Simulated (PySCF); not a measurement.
Constitutional and geometric isomers with formula CH7BN2. Gas-phase values, no solvent. One relaxed conformer stands for each flexible species; it need not be the lowest. Strings in code marks are SMILES.

The four lowest singlet excitations (Tamm–Dancoff). Computed with PBE-D3(BJ)/def2-TZVP // B3LYP-D3(BJ)/def2-TZVP run with PySCF. Excitations are Tamm–Dancoff values on a coarser integration grid. The basis has no diffuse functions, so Rydberg states are missing or too high.

```json
[
 {"state": "S1", "energy (eV)": "5.51", "wavelength (nm)": "225", "oscillator strength": "0.002"},
 {"state": "S2", "energy (eV)": "5.95", "wavelength (nm)": "208", "oscillator strength": "0.000"},
 {"state": "S3", "energy (eV)": "6.43", "wavelength (nm)": "193", "oscillator strength": "0.005"},
 {"state": "S4", "energy (eV)": "7.09", "wavelength (nm)": "175", "oscillator strength": "0.277"}
]
```

Question: Name which member gives these states.
A) `CNBN` (C–N–B–N torsion 180°)
B) `BC(N)N`
C) `BNCN`

Answer: A, `CNBN` (C–N–B–N torsion 180°)
